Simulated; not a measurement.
A set of 12 reactions (redistribution), with CCSD(T)/CBS values in kJ/mol:

```
                                                                                        reaction      ΔE
 `F[SiH2]N[SiH2]Cl` + `[CH3][Al]([F])[CH2][SiH3]` → `[CH3][Al]([F])[SiH2]F` + `[SiH3]CN[SiH2]Cl`   195.2
                   `C[CH2][Al]([Cl])[Cl]` + `[Br][InH2]` → `C[CH2][Al]([Cl])[Br]` + `[Cl][InH2]`    16.7
                              `CB([SiH3])BS` + `C[S][Ge][Cl]` → `CB([SiH3])BCl` + `C[S][Ge][SH]`    27.3
                                        `C[SiH](O)O[SiH3]` + `BBr` → `C[Si](O)(Br)O[SiH3]` + BH₃   -20.7
                 `[F][AlH][O][SiH3]` + `[SiH3]BS[SiH3]` → `[F][AlH][S][SiH3]` + `[SiH3]BO[SiH3]`    10.0
                           `ClC1[SiH2][SiH2]1` + `CC[Si]S` → `C[Si@H]1[SiH2][C@H]1Cl` + `C[Si]S`   -71.2
                     `C[SiH](F)C#N` + `C[C]1=[CH][GeH2]1` → `C[SiH](C)C#N` + `F[C]1=[CH][GeH2]1`   193.1
                                 `C[S][GaH2]` + `C[N](C)[AlH2]` → `C[N](C)[GaH2]` + `C[S][AlH2]`    22.8
                              `S[Si]S` + `[NH2][Ga]([NH2])[F]` → `N[Si]S` + `[NH2][Ga]([F])[SH]`   -55.6
         `C[Si@H](O)[Si@H](O)F` + `C=C[SiH2]O[SiH3]` → `C[SiH](O)[SiH2]O` + `C=C[SiH](F)O[SiH3]`    -7.5
                    `B[Si](Cl)(Cl)Cl` + `F[SiH2]N[SiH3]` → `Cl[SiH](Cl)Cl` + `BN([SiH3])[SiH2]F`  -136.6
`F[SiH](F)N[SiH](Cl)Cl` + `C=C[SiH2][S][GeH3]` → `C=C[SiH2]S[SiH](Cl)Cl` + `F[SiH](F)[NH][GeH3]`    41.1
```

Calculated with an electronic-structure code (gas phase, PBE0-D4/def2-TZVP geometries, no zero-point term in ΔE). CCSD(T)/CBS adds triple-zeta CCSD(T) − MP2 to the extrapolated MP2 energy (def2 sets, frozen cores). This one scheme is used for every species. Functionals use def2-TZVPP. B3LYP here is the variant with VWN-RPA as its local correlation; programs differ in this. Elements past krypton have def2 core potentials. For Br, Ga, Ge, In outer-core shells are correlated without core-valence functions, which leaves a few kJ/mol of doubt a bond. Scalar relativity is left out up to krypton. One conformer a species, not always the lowest. Close contacts that the SMILES don't draw, and that count in the energies: H···Si 1.61 Å in `ClC1[SiH2][SiH2]1`; H···Si 1.62 Å in `C[Si@H]1[SiH2][C@H]1Cl`.

Problem. Give the mean, mean absolute and largest difference (level minus CCSD(T)/CBS, kJ/mol) for: r2SCAN-D4, PBE0-D4, B3LYP-D4, ωB97M-V, B2PLYP, r2SCAN, MP2/def2-TZVPP, SCS-MP2/def2-TZVPP, CCSD/def2-TZVPP, CCSD(T)/def2-TZVPP, HF/def2-QZVPP, MP2/def2-QZVPP, MP2/CBS(def2), CCSD/CBS(def2). (Estimate.)

Solution. The program gave:
```
             level  mean  mean absolute  largest
         r2SCAN-D4  -1.0            3.5    -15.1
           PBE0-D4  -2.4            5.2    -19.3
          B3LYP-D4  -1.1            3.9    -12.3
           ωB97M-V  -1.5            3.7    -13.1
            B2PLYP   0.3            2.4      5.6
            r2SCAN  -0.8            3.7    -14.9
    MP2/def2-TZVPP   0.7            3.2     12.3
SCS-MP2/def2-TZVPP   0.5            2.4      5.2
   CCSD/def2-TZVPP   0.1            1.8     -4.9
CCSD(T)/def2-TZVPP  -0.2            1.7     -4.8
     HF/def2-QZVPP   0.6            5.0    -13.5
    MP2/def2-QZVPP   0.8            3.7     13.3
     MP2/CBS(def2)   0.9            4.0     13.4
    CCSD/CBS(def2)   0.3            1.1      3.0
```

The largest T1 diagnostic in the set is 0.015, for `S[Si]S` (customary mark 0.02).

CCSD(T)/CBS is a level of theory with its own doubt, and the functionals carry their triple-zeta basis error, so these figures describe this set and don't rank the functionals.

Wall times of runs on species here (4 to 13 atoms): PBE0-D4/def2-TZVPP single point (48 runs), 0.45 to 14 s each on 2 to 4 threads, plus one NVIDIA H100 GPU for 6 of the runs; B3LYP-D4/def2-TZVPP single point (48 runs), 0.55 to 23 s each on 2 to 4 threads, plus one NVIDIA H100 GPU for 6 of the runs; wB97M-V/def2-TZVPP single point (48 runs), 1.5 to 29 s each on 2 to 4 threads, plus one NVIDIA H100 GPU for 6 of the runs; MP2/def2-QZVPP single point (33 runs), 3.2 to 52 s each on 2 to 4 threads, plus one NVIDIA H100 GPU for 7 of the runs; CCSD(T)/def2-TZVPP single point (48 runs), 0.85 s to 9.7 min each on 2 to 4 threads, plus one NVIDIA H100 GPU for 15 of the runs; PBE0-D4/def2-TZVP vibrational analysis (31 runs), 3.5 s to 6.8 min each on 2 to 4 threads, plus one NVIDIA H100 GPU for 4 of the runs. They ran on various AMD EPYC, Arm Neoverse and Intel Xeon processors (where recorded). Some hosts and some GPUs were shared, and the program was a development build.
